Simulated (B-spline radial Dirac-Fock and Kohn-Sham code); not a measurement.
**The L3-M45M45 Auger spectrum of Fm**

System: atomic fermium, configuration [Rn] 5f14 (not the ground configuration).

Method: Dirac-Fock ΔSCF + Breit + QED. Computed with an atomic code on a B-spline grid. The two-hole levels come from diagonalising the Coulomb interaction among the jj configurations; intensities are independent-particle Coulomb rates. Kinetic energies are from the vacuum level. The model has no electron correlation.

```csv
kinetic energy (eV),J,leading jj holes (weight),leading LS term (weight),intensity (%)
11231.9,0,M4M4 (1.00),³P0 (0.56),0.5
11265.6,2,M4M4 (1.00),³F2 (0.65),2.7
11514.4,4,M4M5 (1.00),¹G4 (0.83),47.2
11515.5,1,M4M5 (1.00),³P1 (1.00),0.4
11521.9,2,M4M5 (1.00),³P2 (0.51),6.1
11535.7,3,M4M5 (1.00),³F3 (1.00),8.1
11752.9,0,M5M5 (1.00),¹S0 (0.56),1.4
11781.8,2,M5M5 (1.00),¹D2 (0.48),7.7
11793.7,4,M5M5 (1.00),³F4 (0.83),25.9
```

The strongest line, by its leading LS label ¹G4, lies at 11514.4 eV. The mean weight of the leading component is 1.00 in jj and 0.71 in LS coupling, so jj labels describe these levels better.
